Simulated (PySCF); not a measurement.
Screening by computed properties: pick the candidate that meets the target.

Each SMILES stands for a single optimised conformer of the isolated species, non-relativistic unless stated; the electronic structure was computed with PySCF and density fitting.

Dipoles, sizes and rotational constants follow the conformer. The torsions of the flexible species, by atom-mapped SMILES:
- `[CH2:1]=[C:2][O:3]/[C:4]([F:5])=[CH:6]/[C:7]([F:8])([F:9])[F:10]`: C1–C2–O3–C4 -77°, C2–O3–C4–F5 12°, C4–C6–C7–F8 -8°
- `[CH3:1][O:2][C:3]1[SiH2:4][C@H:5]1[F:6]`: C1–O2–C3–Si4 -111°
- `[CH2:1][C@H:2]([CH2:3][CH3:4])[CH2:5][O:6][SiH3:7]`: C1–C2–C3–C4 65°, C1–C2–C5–O6 -63°, C2–C5–O6–Si7 44°
- `[CH3:1][O:2][C@@H:3]1[SiH:4][C@H:5]1[F:6]`: C1–O2–C3–Si4 -96°
- `[H]/[N:1]=[CH:2]\[C:3]1[CH2:4][O:5]1`: N1–C2–C3–C4 0°

(1) Wanted: smallest rotational constant below 1.2 GHz (GFN2-xTB) and isotropic g value below 2.0025 (unrestricted B3LYP/pcH-1, mean-field spin–orbit), at GFN2-xTB geometries. Which candidate meets both?
A. `C[CH]Cl` [radical]
B. `Cl[Si@H](C#C[SiH2])C#C` [radical]
C. `CO[C]1[SiH2][C@H]1F` [radical]
D. `C=[C]O/C(F)=C/C(F)(F)F` [radical]
E. `[H]/N=C\[C]1CO1` [radical]
F. `CO[C@@H]1[SiH][C@H]1F` [radical]
G. `[CH2][C@H](CC)CO[SiH3]` [radical]

## Answers

(1) D. Computed values:
```csv
species,smallest rotational constant,isotropic g value
Cl[Si@H](C#C[SiH2])C#C [radical],0.527 GHz,2.00315
C=[C]O/C(F)=C/C(F)(F)F [radical],0.602 GHz,2.00218
[CH2][C@H](CC)CO[SiH3] [radical],0.933 GHz,2.00272
CO[C@@H]1[SiH][C@H]1F [radical],1.508 GHz,2.00662
CO[C]1[SiH2][C@H]1F [radical],1.694 GHz,2.00428
[H]/N=C\[C]1CO1 [radical],2.976 GHz,2.00371
C[CH]Cl [radical],5.137 GHz,2.00603
```

Run times: 7 timed runs behind this (inputs of 7 to 20 atoms) took 13 to 87 s of wall time each (median 46 s), on one thread of Arm Neoverse V1 or Arm Neoverse V2. The hosts were shared with other jobs.
